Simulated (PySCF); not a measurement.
Caution: the restricted solution is unstable towards spin-unrestricted or complex orbitals, so a lower solution exists.

Cartesian coordinates (Å):
```xyz
4

C     -0.7482    -0.2870     0.2536
C      0.5865     0.0414     0.0450
O      1.7098     0.1508     0.0911
H     -1.5480     0.0949    -0.3897
```
Charge +1, spin multiplicity 1.

### Question
Predict the HOMO–LUMO gap, LUMO, total energy and HOMO from B3LYP-D3(BJ)/def2-TZVP run with PySCF.

### Answer

```yaml
HOMO–LUMO gap: 2.27 eV
LUMO: -13.89 eV
total_energy: -151.5871 Ha
HOMO: -16.16 eV
```
